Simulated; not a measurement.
One change: `[CH3][InH]/[CH]=C\F` becomes `CO/C=C/F`.

PBE0-D4/def2-TZVP geometries, multiplicity 1. Each molecule was computed in one conformer, which needn't be the lowest.

Elements past krypton have def2 core potentials.

| property | `[CH3][InH]/[CH]=C\F` |
| --- | --- |
| HOMO energy (B3LYP/def2-TZVPP) / eV | -7.34 |
| HOMO energy (PBE/def2-TZVPP) / eV | -6.39 |
| HOMO–LUMO gap (B3LYP/def2-TZVPP) / eV | 5.51 |
| size of the dipole moment (PBE/def2-TZVPP) / D | 0.57 |
| size of the dipole moment (ωB97M-V/def2-TZVPP) / D | 0.67 |
| HOMO energy (ωB97M-V/def2-TZVPP) / eV | -9.73 |

Question: What does the change do to each property? (Estimate.)

Answer: The calculation gave: 
```csv
property,`CO/C=C/F`,shift
HOMO energy (B3LYP/def2-TZVPP) / eV,-6.42,0.92
HOMO energy (PBE/def2-TZVPP) / eV,-5.33,1.06
HOMO–LUMO gap (B3LYP/def2-TZVPP) / eV,7.02,1.51
size of the dipole moment (PBE/def2-TZVPP) / D,1.96,1.39
size of the dipole moment (ωB97M-V/def2-TZVPP) / D,2.03,1.36
HOMO energy (ωB97M-V/def2-TZVPP) / eV,-8.88,0.85
```

With PBE0 the HOMO rises by 0.93 eV and the LUMO rises by 2.45 eV, so the gap widens by about 1.52 eV. PBE moves the HOMO by 1.06 eV and ωB97M-V by 0.85 eV. Dipoles are sizes alone; their direction can turn.

B3LYP here is the variant with VWN-RPA as its local correlation; programs differ in this.

Positive LUMOs are unbound, so they and the gaps depend on the basis.

Wall-clock times of runs on species here (10 to 11 atoms): PBE0-D4/def2-TZVPP single point (2 runs), 1.6 to 4.2 s each; wB97M-V/def2-TZVPP single point (2 runs), 6.5 to 14 s each; B97M-V/def2-TZVPP single point, 12 s; PBE0-D4/def2-TZVP relaxation (2 runs), 13 s to 2.5 min each; PBE0-D4/def2-TZVP vibrational analysis, 3.4 min. They ran on 4 threads of Arm Neoverse V1 or Arm Neoverse V2. The hosts were shared, and the program was a development build.
